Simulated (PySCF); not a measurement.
Choosing a molecule for a target property.

Species are written as SMILES; each is one conformer at its optimised geometry, gas phase, non-relativistic unless stated; the electronic structure was computed with PySCF and density fitting.

Dipoles, sizes and rotational constants follow the conformer. The torsions of the flexible species, by atom-mapped SMILES:
- `[BH3-:1][NH2+:2][CH2:3][CH3:4]`: B1–N2–C3–C4 180°
- `[BH2:1][GeH2:2][B:3]([F:4])[F:5]`: B1–Ge2–B3–F4 83°
- `[CH:1]#[C:2][P:3]([CH3:4])[C:5]([F:6])=[C:7]([F:8])[F:9]`: C2–P3–C5–F6 56°
- `[SiH3:1][O:2][SiH2:3][NH:4][GeH3:5]`: Si1–O2–Si3–N4 -15°, O2–Si3–N4–Ge5 89°

Question: Wanted: smallest rotational constant above 4 GHz (PBE0-D3(BJ)/def2-SVP) and HOMO–LUMO gap above 7 eV (PBE0/def2-SVPD), at PBE0-D3(BJ)/def2-SVP geometries. Which candidate meets both?
A. `C(C)[NH2+][BH3-]`
B. `[BH3-][NH+](C)C`
C. `C#CP(C)C(F)=C(F)F`
D. `[BH2][GeH2][B](F)F`

Answer: B. Computed values:
```csv
species,smallest rotational constant,HOMO–LUMO gap
C#CP(C)C(F)=C(F)F,0.829 GHz,6.57 eV
[BH2][GeH2][B](F)F,1.681 GHz,5.71 eV
C(C)[NH2+][BH3-],3.425 GHz,7.62 eV
[BH3-][NH+](C)C,4.631 GHz,7.81 eV
```

Question: Wanted: vertical ionisation energy above 10 eV (ΔSCF PBE0/def2-SVPD) and lowest triplet excitation (Tamm–Dancoff) above 5 eV (TDA PBE0/def2-SVPD), at PBE0-D3(BJ)/def2-SVP geometries. Which candidate meets both?
A. `[BH2][GeH2][B](F)F`
B. `[BH3-][NH2+]CC`
C. `[SiH3]O[SiH2][NH][GeH3]`
D. `C#CP(C)C(F)=C(F)F`

Answer: B. Computed values:
```csv
species,vertical ionisation energy,lowest triplet excitation (Tamm–Dancoff)
C#CP(C)C(F)=C(F)F,9.13 eV,4.22 eV
[SiH3]O[SiH2][NH][GeH3],9.48 eV,5.82 eV
[BH3-][NH2+]CC,10.17 eV,6.42 eV
[BH2][GeH2][B](F)F,10.49 eV,3.26 eV
```

Question: Wanted: static isotropic polarisability between 60 au and 80 au (PBE0/def2-SVPD) and electronic spatial extent ⟨r²⟩ about the centre of nuclear charge below 1470 bohr² (PBE0/def2-SVPD), at PBE0-D3(BJ)/def2-SVP geometries. Which candidate meets both?
A. `[BH3-][NH2+]CC`
B. `[SiH3]O[SiH2][NH][GeH3]`
C. `[BH2][GeH2][B](F)F`
D. `C#CP(C)C(F)=C(F)F`

Answer: C. Computed values:
```
                species  static isotropic polarisability  electronic spatial extent ⟨r²⟩ about the centre of nuclear charge
         [BH3-][NH2+]CC                          55.5 au                                                          427 bohr²
     [BH2][GeH2][B](F)F                          63.1 au                                                          715 bohr²
      C#CP(C)C(F)=C(F)F                          87.9 au                                                         1467 bohr²
[SiH3]O[SiH2][NH][GeH3]                          93.7 au                                                         1480 bohr²
```

Wall times with 9 to 14 atoms in the input: PBE0-D3(BJ)/def2-SVP geometry optimisation (4 runs), 8.4 s to 3.5 min each; TDDFT PBE0/def2-SVPD (5 runs), 28 s to 3.7 min each. They ran on one thread of various AMD EPYC, Arm Neoverse and Intel Xeon processors (where recorded). This isn't a like-for-like benchmark. Some hosts were shared with other jobs.
